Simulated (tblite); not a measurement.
Species: C5H13FSi.
SMILES with atom numbers: `[CH3:1][C@H:2]([F:3])[CH2:4][CH2:5][CH2:6][SiH3:7]` (hydrogens: H8, H9, H10 on C1; H11 on C2; H12, H13 on C4; H14, H15 on C5; H16, H17 on C6; H18, H19, H20 on Si7)

Structure used (GFN2-xTB), in Å, numbered top down from 1:
```xyz
20
C5H13FSi angstrom
C     -3.1718   -0.4253    1.0344
C     -1.8555    0.3366    1.0035
F     -2.0628    1.5378    0.3412
C     -0.7410   -0.4281    0.2961
C      0.5906    0.3224    0.3298
C      1.6967   -0.4478   -0.3839
Si     3.3589    0.4758   -0.3797
H     -3.4784   -0.6822    0.0232
H     -3.0588   -1.3361    1.6148
H     -3.9464    0.1898    1.4857
H     -1.5451    0.6166    2.0194
H     -1.0383   -0.5950   -0.7417
H     -0.6305   -1.4008    0.7797
H      0.8778    0.4958    1.3703
H      0.4566    1.2978   -0.1420
H      1.3874   -0.6434   -1.4129
H      1.8123   -1.4246    0.0917
H      3.2071    1.7577   -1.0691
H      3.7776    0.7090    1.0044
H      4.3584   -0.3452   -1.0652
```

Level: GFN2-xTB in tblite, geometry and Hessian alike; calculated harmonic values, unscaled, isolated species. Errors from tens to a few hundred cm⁻¹ against measured bands are possible. Modes of hydrogen on silicon can be 10 to 20 % off. One conformer, not necessarily the lowest.

Harmonic wavenumbers (cm⁻¹): 48.9, 71.4, 101.1, 120.2, 131.7, 187.6, 227.2, 280.4, 377.4, 457.4, 479.2, 510.6, 550.6, 736.0, 761.5, 783.1, 789.1, 796.6, 812.9, 875.1, 944.1, 969.4, 1037.9, 1051.1, 1093.0, 1108.9, 1140.1, 1166.3, 1224.5, 1254.3, 1276.5, 1292.7, 1309.8, 1334.0, 1369.1, 1400.0, 1470.5, 1477.3, 1488.7, 1490.4, 1496.3, 2254.9, 2262.7, 2268.4, 2900.0, 2953.7, 2962.9, 2974.9, 2977.7, 2984.5, 2991.4, 3043.2, 3047.8, 3055.8.

A = 6198, B = 683.4, C = 641.8 MHz; mass 120.077 u (most abundant isotopes); point group C1, symmetry number 1.

What is the zero-point energy?

½Σν̃ = 36085 cm⁻¹ = 103.17 kcal/mol.

Give the ideal-gas entropy at 273.15 K and 1 bar in the rigid-rotor, harmonic-oscillator model (classical rotation).

Translation 39.85, rotation 28.90, vibration 27.66: S = 96.4 cal/(mol K).

And Cp and H(273.15 K) − H(0)?

Cp = 35.77 cal/(mol K), of which vibrations give 27.82 (their classical limit is 54 R = 107.3); H(273.15 K) − H(0) = 6.11 kcal/mol without the zero-point energy, 3.94 from vibrations.

What must be added to the electronic energy to get the Gibbs energy at 273.15 K and 1 bar?

ZPE + [H(273.15 K) − H(0)] − T·S = 103.17 + 6.11 − 26.34 = 82.94 kcal/mol.

Blend soft modes into free rotors: weight 1/[1 + (100 cm⁻¹/ν̃)⁴] for the oscillator and the rest for a rotor with moment μB/(μ + B), μ = h/(8π²ν), B = 10⁻⁴⁴ kg m². What vibrational entropy results?

25.46 cal/(mol K) in place of 27.66, which changes −T·S at 273.15 K by +0.60 kcal/mol.

Hindered rotation and anharmonicity are outside this model. Other conformers, if any are populated, would add a mixing term that is left out. The structure is chiral; the term R ln 2 for an equal mix with its mirror image is left out.

Run time: the GFN2-xTB harmonic vibrations run behind this (20 atoms in its input) took 1.1 s of wall time on one thread of Arm Neoverse N1. The host was shared with other jobs, which can slow a run.
